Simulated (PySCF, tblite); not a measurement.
Isomers of C5H11NO3Si, one GFN2-xTB conformer each. Single-point energies are computed at PBE0/pcSseg-1 (PySCF, gas phase, no added dispersion term), electronic only.

```json
{"SMILES": "CC(=O)N[SiH]1OCCCO1", "GFN2-xTB relative energy (kcal/mol)": "0.0"}
{"SMILES": "COC[C@@H]1C[Si@@H](C(N)=O)O1", "GFN2-xTB relative energy (kcal/mol)": "90.1"}
{"SMILES": "CCO[C@@H]1C[Si@H](C(N)=O)O1", "GFN2-xTB relative energy (kcal/mol)": "80.5"}
```

Conformers: `[CH3:1][C:2](=[O:3])[NH:4][SiH:5]1[O:6][CH2:7][CH2:8][CH2:9][O:10]1` with C1–C2–N4–Si5 -178°, C2–N4–Si5–O6 163°, N4–Si5–O6–C7 150°, Si5–O6–C7–C8 -50°, O6–C7–C8–C9 62°, C7–C8–C9–O10 -59°; `[CH3:1][O:2][CH2:3][C@@H:4]1[CH2:5][Si@@H:6]([C:7]([NH2:8])=[O:9])[O:10]1` with C1–O2–C3–C4 179°, O2–C3–C4–C5 -68°, C5–Si6–C7–N8 71°, Si6–C7–N8–H 8° and 177°, C3–C4–C5–Si6 -107°, C4–C5–Si6–C7 -116°, C5–Si6–O10–C4 9°, C3–C4–O10–Si6 109°; `[CH3:1][CH2:2][O:3][C@@H:4]1[CH2:5][Si@H:6]([C:7]([NH2:8])=[O:9])[O:10]1` with C1–C2–O3–C4 -175°, C2–O3–C4–C5 178°, C5–Si6–C7–N8 -42°, Si6–C7–N8–H -178° and -2°, O3–C4–C5–Si6 -107°, C4–C5–Si6–C7 99°, C5–Si6–O10–C4 8°, O3–C4–O10–Si6 105°.

What does PBE0/pcSseg-1 give for the same structures?

| SMILES | PBE0/pcSseg-1 E (Eh) | PBE0/pcSseg-1 (kcal/mol) | GFN2-xTB (kcal/mol) | point group |
| --- | --- | --- | --- | --- |
| CC(=O)N[SiH]1OCCCO1 | -766.47384 | 0.0 | 0.0 | C1 |
| CCO[C@@H]1C[Si@H](C(N)=O)O1 | -766.38434 | 56.2 | 80.5 | C1 |
| COC[C@@H]1C[Si@@H](C(N)=O)O1 | -766.36517 | 68.2 | 90.1 | C1 |

Both levels put the same isomer lowest; measured from each level's own lowest isomer, the values differ by up to 24.3 kcal/mol (CCO[C@@H]1C[Si@H](C(N)=O)O1: 80.5 against 56.2). As drawn, the highest has a four-membered ring and an Si–C bond, which the lowest lacks.

Which frontier levels, dipoles and rotational constants go with these structures?

| SMILES | HOMO (eV, PBE0/pcSseg-1) | LUMO (eV) | dipole (D) | A, B, C (MHz) |
| --- | --- | --- | --- | --- |
| CC(=O)N[SiH]1OCCCO1 | -7.39 | 0.51 | 3.94 | 2838, 656.8, 595.6 |
| CCO[C@@H]1C[Si@H](C(N)=O)O1 | -6.76 | -0.76 | 4.15 | 1759, 801.8, 625.4 |
| COC[C@@H]1C[Si@@H](C(N)=O)O1 | -7.01 | -0.77 | 3.13 | 4035, 460.5, 445.8 |

What happens when harmonic zero-point energies from GFN2-xTB frequencies are added?

```tsv
SMILES	ZPE (kcal/mol)	electronic (kcal/mol)	with ZPE (kcal/mol)
CC(=O)N[SiH]1OCCCO1	102.9	0.0	0.0
CCO[C@@H]1C[Si@H](C(N)=O)O1	101.2	56.2	54.5
COC[C@@H]1C[Si@@H](C(N)=O)O1	100.9	68.2	66.2
```

The zero-point energies span 2.0 kcal/mol. The order is unchanged.

Wall-clock times with 21 atoms in the input: PBE0/pcSseg-1 NMR shielding in PySCF (3 runs), 57 s to 3 min each. They ran on one thread of various Arm Neoverse and Intel Xeon processors. The hosts were shared with other jobs, which can slow a run.
